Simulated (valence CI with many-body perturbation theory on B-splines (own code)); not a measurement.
# E1 line list for Hs⁴⁺

Computed by configuration interaction combined with many-body perturbation theory (CI+MBPT): four valence electrons over a frozen Dirac-Fock core [Rn] 5f14, a basis of 7 s, 7 p, 8 d, 6 f, 4 g, 1 h functions for each j, with the one-electron correlation potential Σ1, the two-electron term Σ2, the three-electron term Σ3, Breit, model QED; selected CI, second order for the rest (own B-spline code, finite nucleus).

No measured levels were compared; by estimate terms of the open shell hold to 2 to 4 % of their energy, and close levels can change places; different configurations can be misplaced against each other by 1,000 to 8,000 cm⁻¹. Among the levels kept, up to 330 cm⁻¹ of a level comes from second order outside the variational space, and about a tenth of that is noise between levels of different J, which matters for small intervals.

Lines 201 to 250 of 573 in falling wavelength, among levels below 195600 cm⁻¹, chosen from the strongest by gf and those to the six lowest levels. Wavelengths and rates use the calculated energies, so an error of 2000 cm⁻¹ moves a line at 89.99 nm by 1.8 % and its rate by three times that or more. Electric multipoles are in the length gauge, E1 and E2 with the static RPA response of the core. Weak lines are less certain than strong ones. Lines between different terms over intervals too small for the method are left out, as are lines whose strength nearly cancels. Where a level lies close to another of its J and parity, the split of strength between their lines is uncertain. The highest levels of a list are the least certain.

Levels are named by their leading jj configuration (3d3/2^4 stands for four electrons in 3d with j = 3/2), which in mixed levels can hold well under half, so a name can repeat and another be missing. Letters in brackets count levels of one name in rising energy.

```tsv
λ vac (nm)	Upper	Lower	A (s⁻¹)	log gf	Branch %
89.99	(6d3/2 6d5/2 7s 7p1/2) J=3 [b]	(6d3/2^2 6d5/2 7s) J=4 [a]	3.76e+08	-0.50	13.8
89.96	(6d3/2 6d5/2^2 7p3/2) J=2 [a]	(6d3/2 6d5/2^3) J=3 [c]	3.88e+08	-0.63	7.9
89.94	(6d3/2 6d5/2 7s 7p1/2) J=2 [a]	(6d3/2^2 6d5/2^2) J=1	5.60e+08	-0.47	23.5
89.93	(6d3/2^2 6d5/2 7p3/2) J=4 [a]	(6d3/2^2 6d5/2 7s) J=4 [a]	3.47e+08	-0.42	7.2
89.88	(6d3/2^2 7s 7p3/2) J=2 [b]	(6d3/2 6d5/2^3) J=2 [a]	3.46e+08	-0.68	8.4
89.83	(6d3/2 6d5/2^2 7p1/2) J=3 [a]	(6d3/2^3 6d5/2) J=3	1.34e+08	-0.95	7.9
89.81	(6d3/2 6d5/2^2 7p3/2) J=2 [b]	(6d3/2^2 7s^2) J=2	3.70e+08	-0.65	7.1
89.68	(6d3/2 6d5/2 7s 7p1/2) J=1 [a]	(6d3/2^2 6d5/2 7s) J=2 [a]	8.59e+08	-0.51	38.9
89.58	(6d3/2 6d5/2^2 7p1/2) J=3 [b]	(6d3/2^2 6d5/2^2) J=3 [a]	4.71e+08	-0.40	17.2
89.28	(6d3/2 6d5/2^2 7p1/2) J=1 [a]	(6d3/2^3 7s) J=1	2.09e+08	-1.12	11.4
89.28	(6d5/2^3 7p1/2) J=4	(6d3/2^2 6d5/2 7s) J=5	1.91e+08	-0.69	7.6
89.21	(6d3/2 6d5/2^2 7p1/2) J=4 [a]	(6d3/2^3 6d5/2) J=3	2.83e+07	-1.52	1.9
89.17	(6d3/2 6d5/2^2 7p1/2) J=3 [a]	(6d3/2^3 6d5/2) J=4	1.84e+08	-0.81	10.9
89.11	(6d3/2^2 6d5/2 7p3/2) J=5 [b]	(6d3/2 6d5/2^3) J=4 [a]	3.20e+08	-0.38	4.1
89.08	(6d3/2^2 6d5/2 7p3/2) J=2 [c]	(6d3/2^2 6d5/2 7s) J=2 [b]	1.33e+09	-0.10	36.1
89.06	(6d3/2^2 6d5/2 7p1/2) J=1 [b]	(6d3/2^3 6d5/2) J=1	8.13e+08	-0.54	31.9
89.04	(6d3/2 6d5/2 7s 7p1/2) J=4 [d]	(6d3/2 6d5/2^3) J=4 [a]	8.32e+08	-0.05	16.9
88.95	(6d3/2^2 6d5/2 7p3/2) J=3 [e]	(6d3/2 6d5/2^3) J=4 [a]	3.70e+08	-0.51	7.4
88.93	(6d3/2 6d5/2^2 7p3/2) J=2 [c]	(6d3/2 6d5/2^2 7s) J=2 [a]	6.19e+08	-0.44	15.6
88.83	(6d3/2 6d5/2^2 7p1/2) J=3 [b]	(6d3/2^2 6d5/2^2) J=4 [a]	2.65e+08	-0.66	9.7
88.80	(6d3/2 6d5/2 7s 7p3/2) J=3	(6d3/2^2 6d5/2 7s) J=2 [c]	2.67e+08	-0.66	4.1
88.79	(6d3/2^2 6d5/2 7p3/2) J=1 [e]	(6d3/2^2 6d5/2 7s) J=0	1.81e+09	-0.19	27.7
88.74	(6d3/2^2 6d5/2 7p1/2) J=2 [c]	(6d3/2^3 6d5/2) J=2	8.46e+08	-0.30	43.1
88.73	(6d5/2^3 7p1/2) J=2	(6d3/2^2 6d5/2 7s) J=3 [b]	3.90e+08	-0.64	13.0
88.67	(6d3/2 6d5/2^2 7p3/2) J=6 [b]	(6d3/2 6d5/2^2 7s) J=6	1.07e+09	0.22	19.1
88.56	(6d3/2 6d5/2^2 7p3/2) J=3 [b]	(6d3/2^2 7s^2) J=2	4.37e+08	-0.44	9.4
88.55	(6d3/2 6d5/2^2 7p1/2) J=4 [a]	(6d3/2^3 6d5/2) J=4	6.58e+07	-1.16	4.3
88.55	(6d3/2 6d5/2^2 7p3/2) J=5 [a]	(6d3/2 6d5/2^2 7s) J=4 [a]	1.06e+09	0.14	32.6
88.49	(6d3/2 6d5/2 7s 7p1/2) J=3 [c]	(6d3/2^2 6d5/2 7s) J=3 [b]	1.09e+09	-0.05	32.2
88.42	(6d3/2^2 7s 7p1/2) J=2 [b]	(6d3/2^3 6d5/2) J=3	5.86e+08	-0.46	30.0
88.40	(6d3/2 6d5/2^2 7p1/2) J=3 [d]	(6d3/2^2 6d5/2 7s) J=3 [a]	2.74e+08	-0.65	10.1
88.39	(6d3/2 6d5/2^2 7p3/2) J=5 [d]	(6d3/2 6d5/2^3) J=4 [b]	1.93e+08	-0.60	3.2
88.27	(6d3/2 6d5/2^2 7p3/2) J=3 [e]	(6d3/2 6d5/2^2 7s) J=4 [c]	2.34e+08	-0.72	3.0
88.24	(6d3/2 6d5/2^2 7p3/2) J=4 [f]	(6d3/2 6d5/2^2 7s) J=3 [b]	7.81e+08	-0.09	11.7
88.16	(6d3/2^2 6d5/2 7p3/2) J=3 [c]	(6d3/2^2 6d5/2^2) J=2 [c]	3.44e+08	-0.55	6.6
88.16	(6d3/2 6d5/2^2 7p3/2) J=3 [d]	(6d3/2 6d5/2^2 7s) J=3 [a]	4.66e+08	-0.42	9.0
87.96	(6d3/2 6d5/2^2 7p3/2) J=3 [d]	(6d3/2 6d5/2^2 7s) J=2 [a]	4.78e+08	-0.41	9.2
87.84	(6d3/2^2 6d5/2 7p1/2) J=3 [c]	(6d3/2^3 6d5/2) J=3	5.66e+08	-0.34	25.8
87.74	(6d3/2 6d5/2^2 7p3/2) J=3 [c]	(6d3/2^2 7s^2) J=2	2.22e+08	-0.75	4.9
87.73	(6d3/2 6d5/2^2 7p3/2) J=5 [b]	(6d3/2 6d5/2^2 7s) J=5 [a]	5.35e+08	-0.17	15.5
87.67	(6d3/2 6d5/2^2 7p3/2) J=5 [d]	(6d3/2 6d5/2^2 7s) J=4 [c]	2.35e+08	-0.53	3.9
87.65	(6d3/2 6d5/2 7s 7p1/2) J=0	(6d3/2^2 6d5/2 7s) J=1 [b]	1.87e+09	-0.67	50.7
87.59	(6d3/2 6d5/2^2 7p3/2) J=6 [a]	(6d3/2 6d5/2^2 7s) J=5 [a]	2.83e+09	0.63	68.5
87.49	(6d3/2 6d5/2^2 7p3/2) J=1 [b]	(6d3/2^2 7s^2) J=2	6.14e+08	-0.67	12.3
87.46	(6d3/2 6d5/2^2 7p3/2) J=7	(6d3/2 6d5/2^2 7s) J=6	3.31e+09	0.76	98.1
87.44	(6d3/2 6d5/2 7s 7p3/2) J=5	(6d3/2 6d5/2^3) J=4 [b]	2.27e+08	-0.54	5.3
87.39	(6d3/2^2 6d5/2 7p3/2) J=3 [b]	(6d3/2^2 6d5/2 7s) J=4 [a]	4.30e+08	-0.46	9.7
87.36	(6d3/2 6d5/2^2 7p3/2) J=4 [b]	(6d3/2 6d5/2^2 7s) J=4 [a]	9.55e+08	-0.01	16.7
87.30	(6d5/2^3 7p1/2) J=1	(6d3/2 6d5/2^3) J=1	1.26e+09	-0.37	40.3
87.28	(6d3/2^2 6d5/2 7p3/2) J=5 [a]	(6d3/2^2 6d5/2 7s) J=5	1.41e+08	-0.75	4.2
```

**Question.** How does gf follow from A for the line at 89.94 nm?

**Answer.** gf = 1.4992 × (2J+1)_upper × A / σ², with σ = 111185 cm⁻¹ and 2J+1 = 5: gf = 0.340.

Time and hardware: the run behind this took 12 min (wall time) on one thread of Arm Neoverse N1. The host was shared with other jobs.
